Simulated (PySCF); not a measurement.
RuCp(CO)2Et, C9H10O2Ru (singlet state).
Geometry (PBE0-D3(BJ)/def2-SVP, Å), atoms numbered from 1 in this order:
```
atom  x, y, z in Å
Ru1    0.592    0.378   -0.160
C2    -0.410   -0.610    1.630
C3    -0.790    0.758    1.596
C4     0.398    1.546    1.779
C5     1.495    0.661    1.904
C6     0.998   -0.683    1.800
H7    -1.081   -1.459    1.511
H8    -1.804    1.140    1.493
H9     0.443    2.633    1.822
H10    2.534    0.948    2.058
H11    1.588   -1.594    1.883
C12    2.128    0.064   -1.134
O13    3.096   -0.133   -1.722
C14    0.041    1.638   -1.391
O15   -0.314    2.434   -2.141
C16   -0.363   -1.088   -1.388
C17   -1.865   -0.910   -1.517
H18   -0.124   -2.055   -0.916
H19    0.089   -1.117   -2.391
H20   -2.319   -1.742   -2.086
H21   -2.372   -0.873   -0.540
H22   -2.125    0.021   -2.047
```

Computed, not measured: PySCF 2.14.0, density-fitted response routines, TDDFT PBE0/def2-SVPD, vertical, gas phase, core orbitals frozen in the response, def2 core potentials past Kr. Spin–orbit coupling is left out.

Predict the UV-vis stick spectrum at this level.

```
state  λ (nm)  E (eV)       f  |μ| (D)  main configurations (H = HOMO, L = LUMO)
   S1   288.8    4.29  0.0001     0.06                                 H→L (86%)
   S2   279.4    4.44  0.0049     0.54                               H-1→L (88%)
   S3   262.6    4.72  0.0038     0.46                             H-1→L+1 (80%)
   S4   259.5    4.78   0.028     1.25                H→L+1 (60%), H-2→L+1 (19%)
   S5   243.1    5.10  0.0016     0.29                               H-2→L (75%)
   S6   238.6    5.20  0.0035     0.42                               H→L+3 (72%)
   S7   232.8    5.33  0.0006     0.18                H-1→L+3 (64%), H→L+6 (13%)
   S8   227.2    5.46   0.024     1.09   H-2→L+1 (39%), H→L+2 (28%), H→L+1 (10%)
   S9   225.5    5.50  0.0008     0.20                H-1→L+2 (64%), H-3→L (21%)
  S10   224.3    5.53  0.0022     0.33   H-3→L (41%), H→L+4 (30%), H-1→L+2 (12%)
```

Triplets (Tamm–Dancoff): T1 3.93 eV, H-1→L (79%); T2 3.98 eV, H→L (73%), H-2→L (8%); T3 4.14 eV, H→L+1 (75%), H-2→L+1 (10%); T4 4.27 eV, H-1→L+1 (80%).

The lowest singlet comes at 289 nm (414 kJ/mol) in the ultraviolet; it is dark (f under 0.0005); its leading configuration is HOMO→LUMO (86%). The strongest level in the table is S4 at 4.78 eV (259 nm, f = 0.028). For S1 the Löwdin share of ruthenium is 30% in HOMO and 27% in LUMO; for S4 the Löwdin share of ruthenium is 30% in HOMO and 41% in LUMO+1. The listed states span 1.23 eV, and the widest gap between neighbours is 0.32 eV (S4 to S5). Weighted by f, the mean energy of these states is 5.05 eV. Only the lowest 10 singlets were computed, as vertical energies without vibronic structure.

Timing: the TDDFT PBE0/def2-SVPD run behind this (22 atoms in its input) took 2.2 min of wall time on 2 threads of Intel Xeon Platinum 8259CL, with a peak memory of 2.3 GiB. The host was shared, so the time is rough.
